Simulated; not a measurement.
The zinc ion Zn26+, configuration [He] 2s2. All-electron calculation, Dirac Kohn-Sham, RPBE, spin-unpolarised, spherical densities, finite nucleus; Fermi nuclear charge, rms radius 3.9283 fm. Program: a radial shooting solver on a logarithmic mesh with Libxc functionals.

Normalised radial functions P(r) = r R(r) (large component), r in bohr:

```
   r/bohr * 1s1/2, o 2s1/2 (the largest magnitude, 4, reaches the edge; | marks zero, & curves that meet)
 0.002709                             | o   *
 0.002982                             | o   *
 0.003283                             | o    *
 0.003613                             |  o    *
 0.003977                             |  o    *
 0.004378                             |  o     *
 0.004819                             |  o      *
 0.005305                             |   o     *
 0.005839                             |   o      *
 0.006428                             |   o       *
 0.007075                             |   o        *
 0.007726                             |    o        *
 0.008505                             |    o         *
 0.009362                             |    o          *
  0.01031                             |     o          *
  0.01134                             |     o           *
  0.01249                             |     o            *
  0.01374                             |      o            *
  0.01513                             |      o             *
  0.01665                             |      o               *
  0.01833                             |       o               *
  0.02018                             |       o               *
  0.02221                             |       o                *
  0.02445                             |       o                 *
  0.02691                             |       o                  *
  0.02963                             |       o                  *
  0.03261                             |       o                  *
   0.0359                             |      o                   *
  0.03951                             |      o                   *
  0.04349                             |     o                   *
  0.04788                             |    o                   *
   0.0527                             |   o                   *
  0.05801                             | o                   *
  0.06386                             |o                   *
  0.07029                            o|                  *
  0.07737                          o  |                *
  0.08517                        o    |              *
  0.09375                      o      |           *
   0.1032                    o        |         *
   0.1136                  o          |       *
    0.125                o            |      *
   0.1376               o             |    *
   0.1515              o              |   *
   0.1654             o               |  *
   0.1821             o               | *
   0.2005              o              |*
   0.2207              o              |*
   0.2429                o            *
   0.2674                 o           *
   0.2943                   o         *
    0.324                     o       *
   0.3566                       o     *
   0.3925                        o    *
   0.4321                          o  *
   0.4756                           o *
   0.5236                            o*
   0.5763                            o*
   0.6344                             &
   0.6983                             &
```

1s1/2: eigenvalue -11367.3 eV, 0 radial nodes, <r> = 0.0500 bohr, 90 % of the charge inside 0.0892 bohr. 2s1/2: eigenvalue -2622.7 eV, 1 radial node at r = 0.0665 bohr, <r> = 0.207 bohr, 90 % of the charge inside 0.317 bohr.

The calculation behind this took 0.02 s of wall time on one thread (processor not recorded).
